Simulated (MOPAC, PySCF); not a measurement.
[Cu(CNH)(CN)], neutral singlet in the gas phase. 

Cartesian coordinates (Å):
```xyz
6

Cu    -0.0546    -0.0962     0.2061
N     -0.7434    -1.3356     2.8447
C     -0.4724    -0.8496     1.8085
H     -0.9765    -1.7519     3.7338
C      0.3748     0.6812    -1.4449
N      0.6442     1.1684    -2.4802
```
Charge 0, multiplicity 1.

All levels are single points at this geometry (TPSS-D3(BJ)/def2-SVP); Pople sets use spherical d functions. Orbital energies aren't observables, and empty levels follow the basis.

```json
[
 {"level": "B3LYP-D3(BJ)/def2-TZVP in PySCF", "HOMO (eV)": "-7.73", "LUMO (eV)": "-2.36", "gap (eV)": "5.37", "dipole (D)": "11.21", "vertical IE, Delta-SCF (eV)": "–"},
 {"level": "TPSSh-D3(BJ)/def2-TZVP in PySCF", "HOMO (eV)": "-7.07", "LUMO (eV)": "-2.52", "gap (eV)": "4.55", "dipole (D)": "10.95", "vertical IE, Delta-SCF (eV)": "–"},
 {"level": "B3LYP/3-21G in PySCF", "HOMO (eV)": "-5.55", "LUMO (eV)": "-1.40", "gap (eV)": "4.14", "dipole (D)": "9.17", "vertical IE, Delta-SCF (eV)": "–"},
 {"level": "B3LYP/6-311+G** (LANL2DZ on Cu) in PySCF", "HOMO (eV)": "-7.73", "LUMO (eV)": "-2.46", "gap (eV)": "5.27", "dipole (D)": "11.53", "vertical IE, Delta-SCF (eV)": "–"},
 {"level": "B3LYP/6-31G* (LANL2DZ on Cu) in PySCF", "HOMO (eV)": "-7.40", "LUMO (eV)": "-2.16", "gap (eV)": "5.24", "dipole (D)": "11.18", "vertical IE, Delta-SCF (eV)": "9.92"},
 {"level": "B3LYP/LANL2DZ in PySCF", "HOMO (eV)": "-7.57", "LUMO (eV)": "-2.36", "gap (eV)": "5.21", "dipole (D)": "11.55", "vertical IE, Delta-SCF (eV)": "–"},
 {"level": "BP86/6-31G* (LANL2DZ on Cu) in PySCF", "HOMO (eV)": "-6.43", "LUMO (eV)": "-2.94", "gap (eV)": "3.49", "dipole (D)": "10.64", "vertical IE, Delta-SCF (eV)": "–"},
 {"level": "M06-2X/6-31G* (LANL2DZ on Cu) in PySCF", "HOMO (eV)": "-8.87", "LUMO (eV)": "-1.02", "gap (eV)": "7.85", "dipole (D)": "11.86", "vertical IE, Delta-SCF (eV)": "–"},
 {"level": "PBE/6-31G* (LANL2DZ on Cu) in PySCF", "HOMO (eV)": "-6.30", "LUMO (eV)": "-2.84", "gap (eV)": "3.46", "dipole (D)": "10.59", "vertical IE, Delta-SCF (eV)": "–"},
 {"level": "HF/3-21G in PySCF", "HOMO (eV)": "-9.09", "LUMO (eV)": "-0.04", "gap (eV)": "9.05", "dipole (D)": "11.70", "vertical IE, Delta-SCF (eV)": "–"},
 {"level": "HF/STO-3G in PySCF", "HOMO (eV)": "-2.78", "LUMO (eV)": "2.90", "gap (eV)": "5.68", "dipole (D)": "9.86", "vertical IE, Delta-SCF (eV)": "–"},
 {"level": "PM6 in MOPAC", "HOMO (eV)": "-9.42", "LUMO (eV)": "0.45", "gap (eV)": "9.87", "dipole (D)": "11.18", "vertical IE, Delta-SCF (eV)": "–"},
 {"level": "PM7 in MOPAC", "HOMO (eV)": "-9.15", "LUMO (eV)": "-0.04", "gap (eV)": "9.11", "dipole (D)": "13.32", "vertical IE, Delta-SCF (eV)": "–"}
]
```
